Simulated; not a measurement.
Reaction (isomerisation): `S[SiH]1[CH2][GeH2]1` → `[SiH3][C](=S)[GeH3]`

Program: an electronic-structure code. Geometries: PBE0-D4/def2-TZVP. ΔE: electronic, gas phase. CBS: MP2 limit from def2 TZ/QZ plus the TZ coupled-cluster correction, frozen cores. Functionals use def2-TZVPP. B3LYP here is the variant with VWN-RPA as its local correlation; programs differ in this. For Ge outer-core shells are correlated without core-valence functions, which leaves a few kJ/mol of doubt a bond. Scalar relativity is left out up to krypton. One conformer a species, not always the lowest.

CCSD(T)/CBS gives +109.4 kJ/mol.

(1) Another level gave +85.2 kJ/mol. Which?
A. B3LYP/def2-TZVPP
B. ωB97M-V/def2-TZVPP
C. PBE0/def2-TZVPP
D. HF/def2-TZVPP

Largest T1 diagnostic among the species: 0.014.

Answers

(1) D. HF/def2-TZVPP 85.2, B3LYP 102.2, ωB97M-V 115.4, PBE0 135.1 kJ/mol.

In def2-TZVPP, CCSD(T) changes the Hartree–Fock value by +15.6 kJ/mol (the triples alone add −2.0 kJ/mol) and MP2 changes it by +24.3 kJ/mol. From PBE to PBE0 (25 % exact exchange), in def2-TZVPP and without D4, ΔE moves by +7.9 kJ/mol.

CCSD(T)/CBS has its own doubt, a few kJ/mol and more with outer-core shells, so smaller differences from it don't rank the levels.

Wall-clock times of runs on species here (10 atoms): PBE0-D4/def2-TZVPP single point (2 runs), 3.4 to 4 s each; CCSD(T)/def2-TZVPP single point (2 runs), 92 s to 2.8 min each. They ran on 4 threads of Arm Neoverse V1 or Intel Xeon Platinum 8488C. The hosts were shared with other jobs. The program was a development build.
